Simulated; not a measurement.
Reactions of C$_{2}$H$_{7}$NSi$_{2}$, SMILES `[SiH3]C1=CN1[SiH3]`.

Gas-phase electronic energies from the program, PBE0-D4/def2-TZVP geometries. CBS: MP2 limit from def2 TZ/QZ plus the TZ coupled-cluster correction, frozen cores. This one scheme is used for every species. DFT in def2-TZVPP. Each species was taken in one conformer, which may not be the lowest. Close contacts that the SMILES don't draw, and that count in the energies: H···Al 1.98 Å in `[CH3][AlH][SiH2]S[SiH3]`.

```tsv
reaction	ωB97X-V (kJ/mol)	PBE-D4 (kJ/mol)	CCSD/CBS(def2) (kJ/mol)	ωB97M-V (kJ/mol)
`[SiH3]C1=CN1[SiH3]` + `O[SiH](F)[SiH3]` → `F[SiH]([SiH3])O[SiH3]` + `[SiH3]C1=CN1`	-80	-66	-82	-77
`[SiH3]C1=CN1[SiH3]` + `NN` → `NN[SiH3]` + `[SiH3]C1=CN1`	-19	-13	-16	-17
`[SiH3]C1=CN1[SiH3]` + `[CH3][AlH][SiH2]S` → `[CH3][AlH][SiH2]S[SiH3]` + `[SiH3]C1=CN1`	-55	-65	-52	-58
`[SiH3]C1=CN1[SiH3]` + `CS[Si]O` → `CS[Si]O[SiH3]` + `[SiH3]C1=CN1`	-68	-56	-70	-66
`[SiH3]C1=CN1[SiH3]` + `N=C(O)CO` → `OC/C(O)=N\[SiH3]` + `[SiH3]C1=CN1`	-27	-23	-24	-27
`[SiH3]C1=CN1[SiH3]` + `O[SiH](O)S` → `O[SiH](O)S[SiH3]` + `[SiH3]C1=CN1`	-41	-42	-40	-40
```

**Question.** Give the CCSD(T)/CBS values in the same order. (Best estimate.)

**Answer.** The calculation gave: -78, -13, -56, -66, -23, -39 kJ/mol.

Largest T1 diagnostic: 0.014, for `CS[Si]O[SiH3]`.

Wall times of runs on species here (6 to 14 atoms): PBE-D4/def2-TZVPP single point (14 runs), 1.4 to 7 s each on 2 to 4 threads, plus one NVIDIA H100 GPU for one of the runs; PBE0-D4/def2-TZVP vibrational analysis (9 runs), 9 s to 5 min each on 2 to 4 threads. They ran on various AMD EPYC, Arm Neoverse and Intel Xeon processors (where recorded). Some hosts and some GPUs were shared, and the program was a development build.
